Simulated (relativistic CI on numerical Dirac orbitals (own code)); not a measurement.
**Line list: Electric-dipole lines, Cm XXII**

These numbers are calculated, not measured: Dirac-Coulomb-Breit CI, KLI orbitals optimised for each configuration, model QED (radiative potential, 1s self-energy scaled to tabulated hydrogen-like ionisation energies), unscaled Slater integrals (own radial code, finite nucleus).

CI space (outside the closed core [Kr] 4d10): 4f14 5s2 5p6 5d7, 4f14 5s2 5p6 5d6 5f, 4f14 5s2 5p5 5d8, 4f14 5s2 5p6 5d6 6s, 4f14 5s2 5p6 5d6 5g, 4f14 5s 5p6 5d8, 4f14 5s2 5p5 5d7 5f, 4f14 5s2 5p6 5d6 6p, 4f14 5s2 5p6 5d5 5f 6s, 4f14 5s2 5p6 5d5 6s 6p, 4f14 5s2 5p6 5d6 6d, 4f14 5s2 5p5 5d7 5g, 4f14 5s 5p6 5d7 5f, 4f14 5s2 5p5 5d7 6s, 4f14 5s2 5p6 5d6 7s, 4f14 5s2 5p6 5d6 6f, 4f14 5s2 5p6 5d6 7p, 4f14 5s2 5p6 5d6 8s, 4f14 5s2 5p6 5d6 7f, 4f13 5s2 5p6 5d8, 4f14 5p6 5d8 6p, 4f14 5s2 5p6 5d5 6s2, 4f14 5s2 5p6 5d4 5f 6s2, 4f14 5s2 5p6 5d4 5g 6s2, 4f14 5s2 5p5 5d5 5f 6s2, 4f14 5p6 5d9, 4f14 5p5 5d10, 4f14 5p5 5d9 5f, 4f14 5p6 5d8 6s, 4f14 5p5 5d9 6s, 4f14 5p5 5d8 5f 6s. Double excitations out of closed p, d and f shells are left out; levels of such configurations are missing from the list, as are those of other unlisted configurations, and high levels can miss mixing partners. These lack a partner that the ground configuration has and come out too high: 4f14 5s2 5p5 5d7 5g, 4f13 5s2 5p6 5d8.

| λ vac (Å) | Lower | Upper | A (s⁻¹) | gf | Branching (%) |
| --- | --- | --- | --- | --- | --- |
| 70.989 | 4f14 5s2 5p6 5d7 4F_9/2 [1] | 4f14 5s2 5p6 5d6 5f 2H°_9/2 [400] | 1.54e+11 | 1.17e+00 | 92.3 |
| 71.134 | 4f14 5s2 5p6 5d7 4F_9/2 [1] | 4f14 5s2 5p6 5d6 5f 4G°_11/2 [398] | 4.26e+12 | 3.88e+01 | 99.8 |
| 71.446 | 4f14 5s2 5p6 5d7 4F_9/2 [1] | 4f14 5s2 5p6 5d6 5f 4F°_9/2 [388] | 3.20e+12 | 2.45e+01 | 98.4 |
| 71.529 | 4f14 5s2 5p6 5d7 4F_9/2 [1] | 4f14 5s2 5p6 5d6 5f 4D°_7/2 [387] | 3.46e+12 | 2.12e+01 | 98.3 |
| 71.617 | 4f14 5s2 5p6 5d7 4F_9/2 [1] | 4f14 5s2 5p6 5d6 5f 2H°_9/2 [386] | 2.71e+11 | 2.08e+00 | 77.4 |
| 71.623 | 4f14 5s2 5p6 5d7 4F_9/2 [1] | 4f14 5s2 5p6 5d6 5f 4G°_11/2 [385] | 2.26e+11 | 2.08e+00 | 99.3 |
| 72.350 | 4f14 5s2 5p6 5d7 4F_9/2 [1] | 4f14 5s2 5p6 5d6 5f 2F°_7/2 [378] | 3.88e+11 | 2.44e+00 | 95.3 |
| 72.470 | 4f14 5s2 5p6 5d7 2P_3/2 [2] | 4f14 5s2 5p6 5d6 6p 2D°_5/2 [394] | 5.67e+11 | 2.68e+00 | 53.2 |
| 72.476 | 4f14 5s2 5p6 5d7 4F_9/2 [1] | 4f14 5s2 5p6 5d6 5f 2F°_7/2 [374] | 1.77e+11 | 1.11e+00 | 86.7 |
| 72.571 | 4f14 5s2 5p6 5d7 2P_3/2 [2] | 4f14 5s2 5p6 5d6 6p 4F°_5/2 [391] | 3.07e+11 | 1.45e+00 | 52.3 |
| 73.236 | 4f14 5s2 5p6 5d7 2P_3/2 [2] | 4f14 5s2 5p6 5d6 5f 2P°_1/2 [383] | 1.12e+12 | 1.80e+00 | 90.3 |
| 73.291 | 4f14 5s2 5p6 5d7 2D_5/2 [3] | 4f14 5s2 5p6 5d6 6p 2D°_5/2 [394] | 4.73e+11 | 2.29e+00 | 44.4 |
| 73.349 | 4f14 5s2 5p6 5d7 4F_9/2 [1] | 4f14 5s2 5p6 5d6 5f 2G°_9/2 [353] | 1.70e+11 | 1.37e+00 | 69.8 |
| 73.350 | 4f14 5s2 5p6 5d7 4F_9/2 [1] | 4f14 5s2 5p6 5d6 5f 4H°_11/2 [352] | 1.59e+11 | 1.54e+00 | 82.3 |
| 73.390 | 4f14 5s2 5p6 5d7 4F_9/2 [1] | 4f14 5s2 5p6 5d6 5f 2G°_9/2 [351] | 1.42e+11 | 1.15e+00 | 31.3 |
| 73.503 | 4f14 5s2 5p6 5d7 2D_5/2 [3] | 4f14 5s2 5p6 5d6 6p 2F°_7/2 [390] | 6.76e+11 | 4.38e+00 | 98.3 |
| 73.570 | 4f14 5s2 5p6 5d7 4F_9/2 [1] | 4f14 5s2 5p6 5d6 5f 4G°_11/2 [344] | 5.09e+11 | 4.96e+00 | 97.1 |
| 74.036 | 4f14 5s2 5p6 5d7 4F_9/2 [1] | 4f14 5s2 5p6 5d6 5f 4F°_9/2 [330] | 2.57e+11 | 2.12e+00 | 53.6 |
| 74.540 | 4f14 5s2 5p6 5d7 4F_9/2 [1] | 4f14 5s2 5p6 5d6 5f 4D°_7/2 [320] | 1.83e+11 | 1.22e+00 | 31.6 |
| 79.964 | 4f14 5s2 5p6 5d7 4F_7/2 [4] | 4f14 5s2 5p6 5d6 5f 4D°_7/2 [328] | 2.64e+11 | 2.02e+00 | 44.2 |

Terms are leading LS components. Brackets give the number of a level in order of energy, since labels repeat. The list gives strong lines, with weight on those to low levels, without lines whose two gauges differ by over a factor of 2.5, among the lowest 400 of 11047 levels, so that lines to higher ones, which can be the strongest, are missing. Levels whose partners in the same complex of configurations lie outside the list can be far off, and so can their lines. Rates are taken at the computed energies, electric ones in the length gauge.

At this charge energies of transitions that change n are usually good to better than 1 %, and those within a shell (Δn = 0) to a few per cent. Terms inside the open d or f shell come out 10 to 20 % too wide with unscaled integrals.

LS names give the leading component of a level, which can be under half, so a name can repeat, a term be missing and a line seem to break the LS rules.

Timing: the calculation behind this needed 25 s (wall time) on one thread of Arm Neoverse N1. The host was shared with other jobs.
